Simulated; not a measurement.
The numbers below are computed, except where a source is named.
Db V, configuration [Xe] 4f14 5d10 5f14 6s1 6p6 6d1 7d1 (not the ground configuration).

Level of theory: scalar-relativistic Kohn-Sham, r2SCAN, spin-polarised, spherical densities, finite nucleus; open shells are filled with parallel spins first (spin-orbit coupling, left out, can overturn this in heavy ions); meta-GGA in the generalised Kohn-Sham scheme; Fermi nuclear charge, rms radius 5.96 fm (estimated from 0.836 A^(1/3) + 0.57 fm) (a radial shooting solver on a logarithmic mesh with Libxc functionals).

Energy parts (eV):
| part | energy |
|---|---|
| total | -1073383.87 |
| kinetic | 1351110.49 |
| electron-nucleus | -2793479.58 |
| Hartree | 385351.29 |
| exchange-correlation | -16366.07 |

Orbitals (lengths in bohr, moments of r in powers of bohr; <r^-3> diverges for s and p1/2; r(max) is where P^2 peaks):
orbital	occ.	eigenvalue (eV)	<r>	r(max)	<1/r>	<r^-3>
1s up	1	-161847.5	0.01105	0.006211	159.7	-
1s down	1	-161847.4	0.01105	0.006211	159.7	-
2s up	1	-32025.39	0.04633	0.03878	37.75	-
2s down	1	-32025.27	0.04633	0.03878	37.75	-
2p up	3	-25107.52	0.04520	0.03475	28.73	85420
2p down	3	-25107.40	0.04520	0.03475	28.73	85420
3s up	1	-8473.454	0.1202	0.1111	13.68	-
3s down	1	-8473.385	0.1202	0.1111	13.68	-
3p up	3	-6602.817	0.1278	0.1175	11.21	21900
3p down	3	-6602.747	0.1278	0.1175	11.21	21900
3d up	5	-5302.659	0.1173	0.09694	10.19	2101
3d down	5	-5302.555	0.1173	0.09694	10.19	2101
4s up	1	-2370.185	0.2571	0.2463	5.989	-
4s down	1	-2369.987	0.2571	0.2463	5.989	-
4p up	3	-1761.572	0.2832	0.2700	5.047	6172
4p down	3	-1761.374	0.2831	0.2700	5.047	6172
4d up	5	-1263.651	0.2925	0.2725	4.535	553.7
4d down	5	-1263.423	0.2925	0.2725	4.536	553.7
4f up	7	-777.4893	0.2806	0.2319	4.185	128.7
4f down	7	-777.2793	0.2806	0.2319	4.186	128.7
5s up	1	-608.1087	0.5173	0.4975	2.786	-
5s down	1	-607.7140	0.5173	0.4976	2.785	-
5p up	3	-411.3400	0.5904	0.5610	2.337	1638
5p down	3	-410.9941	0.5901	0.5611	2.337	1638
5d up	5	-236.0836	0.6748	0.6209	1.980	126.6
5d down	5	-235.5858	0.6736	0.6206	1.983	126.9
5f up	7	-74.8307	0.8796	0.7193	1.486	18.49
5f down	7	-73.8888	0.8743	0.7174	1.494	18.71
6s up	1	-135.9215	1.101	1.022	1.219	-
6s down	0	-133.8753	1.099	1.020	1.222	-
6p up	3	-86.5264	1.353	1.232	0.9585	292.1
6p down	3	-84.4538	1.354	1.231	0.9576	291.0
6d up	1	-44.9240	1.836	1.598	0.6909	14.94
6d down	0	-43.0742	1.832	1.598	0.6911	14.82
7d up	1	-20.4478	4.071	3.925	0.3125	3.365

The highest occupied level is 7d up at -20.448 eV. The configuration is held as typed, so some empty levels lie below it. The density falls to 0.001 e/bohr^3 at r = 4.73 bohr. Summed over all electrons, <r^2> = 59.87 bohr^2, which gives a Langevin (diamagnetic) susceptibility term of -47.4 x 10^-6 cm^3/mol. Spin moment in Bohr magnetons: 3. The spin density at the nucleus is 6267 e/bohr^3 (1s 25, 2s 6, 3s 9, 4s 7, 5s 18, 6s 6202).

Cost: the calculation behind this took 0.31 s of wall time on one thread of Arm Neoverse V2. The host was shared with other jobs, which can slow a run.
